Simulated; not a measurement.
The thallium ion Tl49+, configuration [Ar] 3d9 4s2 4p2 4f1 (not the ground configuration). All-electron calculation, Dirac Kohn-Sham, BLYP, spin-unpolarised, spherical densities, finite nucleus; open shells are shared between the two j in proportion to 2j + 1; Fermi nuclear charge, rms radius 5.4759 fm. Program: a radial shooting solver on a logarithmic mesh with Libxc functionals.

Normalised radial functions P(r) = r R(r) (large component), r in bohr:

| r | 3d5/2 | 4f7/2 |
|---|---|---|
| 0.0007009 | 0.0000 | 0.0000 |
| 0.001005 | 0.0000 | 0.0000 |
| 0.001429 | 0.0001 | 0.0000 |
| 0.002048 | 0.0003 | 0.0000 |
| 0.002935 | 0.0008 | 0.0000 |
| 0.004173 | 0.0021 | 0.0000 |
| 0.005981 | 0.0058 | 0.0000 |
| 0.008573 | 0.0157 | 0.0001 |
| 0.01229 | 0.0410 | 0.0006 |
| 0.01747 | 0.1012 | 0.0020 |
| 0.02504 | 0.2407 | 0.0072 |
| 0.0359 | 0.5295 | 0.0247 |
| 0.05104 | 1.0297 | 0.0759 |
| 0.07316 | 1.7520 | 0.2159 |
| 0.1049 | 2.4270 | 0.5327 |
| 0.1503 | 2.5378 | 1.0871 |
| 0.2137 | 1.8266 | 1.7041 |
| 0.3063 | 0.7705 | 1.9033 |
| 0.4391 | 0.1532 | 1.2846 |
| 0.6243 | 0.0112 | 0.4326 |
| 0.8948 | 0.0002 | 0.0519 |

3d5/2: eigenvalue -4876.9 eV, 0 radial nodes, <r> = 0.159 bohr, 90 % of the charge inside 0.244 bohr. 4f7/2: eigenvalue -2268.5 eV, 0 radial nodes, <r> = 0.321 bohr, 90 % of the charge inside 0.472 bohr.

The calculation behind this took 0.08 s on one thread (processor not recorded).
